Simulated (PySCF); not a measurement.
## Structure from NMR data

Molecular formula: C₅H₁₀O₄Si. Simulated spectra:

1H NMR (300 MHz, computed): δ 4.93 (s, 3H), 4.39 (t, 2H), 1.76 (m, 2H), 0.99 (t, 3H).

13C{1H} NMR (computed): δ 166.1 (C), 165.2 (C), 70.5 (CH2), 25.7 (CH2), 11.1 (CH3).

Level of theory: NMR shieldings at PBE0/pcSseg-1/GIAO, GFN2-xTB geometry, in PySCF 2.14 (rapidly exchanging positions averaged, relativity neglected, single conformer, isolated molecule).

Shifts are taken against calculated references (same method and geometry level): TMS for 1H and 13C.

**Question.** Choose the structure that fits.
A. CC(=O)O[SiH]1OCCCO1
B. CC(C)OC(=O)C(=O)O[SiH3]
C. CCCOC(=O)C(=O)O[SiH3]

**Answer.** C. 

1. Rings plus π bonds: 2 (no ring in the answer).
2. 5 carbon signals for 5 carbons: no two carbons are equivalent.
3. Carbon types of the structure: 2 × C, 2 × CH2, 1 × CH3, leaving 3 H on heteroatoms.
4. δC 166.1: ester carbonyl carbon; it is a carbonyl in resonance with an O or N lone pair, the region of acids, esters and amides.
5. δC 165.2: carbonyl carbon.
6. δC 70.5: sp3 CH2 bonded to O; the inductive effect lowers its shielding.
7. δC 25.7: sp3 CH2; saturated and bonded to C and H only.
8. δC 11.1: methyl carbon; aliphatic region, no heteroatom directly attached.

The others: CC(C)OC(=O)C(=O)O[SiH3] would give 4 carbon signals, not 5; CC(=O)O[SiH]1OCCCO1 would give 4 carbon signals, not 5.

Shifts are as computed. Against solution values, carbons near 30 ppm lie about +3 ppm off and those near 130 ppm about +5 ppm. Of 1211 compounds with measured shifts, 218 miss one by over three times the rms of a fit or turn the order of signals round; such compounds aren't used in these exercises. Multiplicities follow the n + 1 count of equivalent neighbours, as no J values were calculated; m marks all less simple cases, F and P coupling included.

Time and hardware: 3 timed runs behind this (PBE0/pcSseg-1 NMR shielding; inputs of 20 atoms) took 38 to 90 s of wall time each, on one thread of Arm Neoverse V2 (where recorded). Some hosts were shared with other jobs.
